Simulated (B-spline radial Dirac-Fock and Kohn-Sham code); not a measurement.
## Core and valence levels of Fm³⁺

System: fermium as Fm³⁺ in the configuration [Rn] 5f11, inside a Watson sphere of charge -3 and radius 2.4 Å (a model of the Madelung potential; inside it an electron's potential energy is raised by 18.0 eV); nuclear rms radius 5.8852 fm (A = 257).

The run's input, task.json:

```json
{"items": [{
  "Z": 100,
  "q": 3,
  "cfg": [[1, 0, 2], [2, 0, 2], [2, 1, 6], [3, 0, 2], [3, 1, 6], [3, 2, 10], [4, 0, 2], [4, 1, 6], [4, 2, 10], [4, 3, 14], [5, 0, 2], [5, 1, 6], [5, 2, 10], [5, 3, 11], [6, 0, 2], [6, 1, 6]],
  "A": 257,
  "rrms": 5.8852,
  "watson": [-3, 2.4],
  "do": ["binding"]
}]}
```

Command: `python xray_run.py task.json out`

The computed values come from a B-spline atomic structure program: Dirac-Fock ΔSCF + Breit + QED. Correlation and solid-state effects are left out. Energies are counted from the vacuum level. Subshells whose hole state is unreliable or did not converge are left out.

All terms are in eV, carry their sign (relaxation lowers the binding energy) and add up to the binding energy; ⟨r⟩ is the mean radius of the orbital in the initial state.

```
subshell  −ε (Koopmans)  relaxation    Gaunt  retardation      QED  binding energy  ⟨r⟩ (bohr)
       K       143044.1     -114.25  -714.92        69.70  -346.17        141938.5       0.012
      L1        27817.2      -68.82   -91.21         7.35   -60.64         27603.9       0.049
      L2        26882.4      -75.34  -152.46        13.36    -7.48         26660.5       0.040
      L3        21030.5      -67.35   -91.78        22.98    -8.51         20885.9       0.051
      M1         7306.1      -40.12   -18.83         1.59   -14.20          7234.5       0.129
      M2         6877.9      -41.98   -31.06         2.16    -2.20          6804.8       0.121
      M3         5488.1      -37.54   -18.15         4.79    -2.39          5434.8       0.141
      M4         4827.3      -41.62   -13.78         1.41     0.90          4774.2       0.121
      M5         4562.1      -40.23    -9.75         1.53     0.27          4513.9       0.127
      N1         2006.4      -20.00    -4.58         0.39    -3.89          1978.3       0.279
      N2         1806.8      -20.29    -7.62         0.50    -0.52          1778.9       0.276
      N3         1425.2      -17.93    -4.00         1.20    -0.59          1403.9       0.314
      N4         1111.5      -18.41    -2.44         0.21     0.27          1091.1       0.308
      N5         1043.3      -17.75    -1.45         0.25     0.11          1024.5       0.318
      O1          487.3       -8.73    -1.09         0.09    -1.03           476.5       0.571
      O2          402.9       -8.40    -1.77         0.10    -0.11           392.7       0.589
      O3          305.0       -6.96    -0.82         0.28    -0.13           297.4       0.667
      O4          179.2       -6.06    -0.34         0.02     0.07           172.9       0.731
      O5          164.2       -5.64    -0.13         0.03     0.04           158.5       0.758
    O6,7          24.69       -3.21     0.14        -0.03     0.04           21.64       1.064
      P1          82.97       -1.64    -0.21         0.01    -0.22           80.93       1.260
      P2          54.92       -1.39    -0.29         0.01    -0.02           53.23       1.378
      P3          37.58       -0.83    -0.11         0.04    -0.01           36.67       1.618
```

For the deepest level, K (1s), the Breit terms make up -0.455 % of the binding energy, QED -0.244 % and orbital relaxation -0.080 %.

Spin-orbit splittings: 2p 5774.6 eV, 3p 1370.0 eV, 3d 260.3 eV, 4p 375.0 eV, 4d 66.60 eV, 5p 95.37 eV, 5d 14.35 eV.
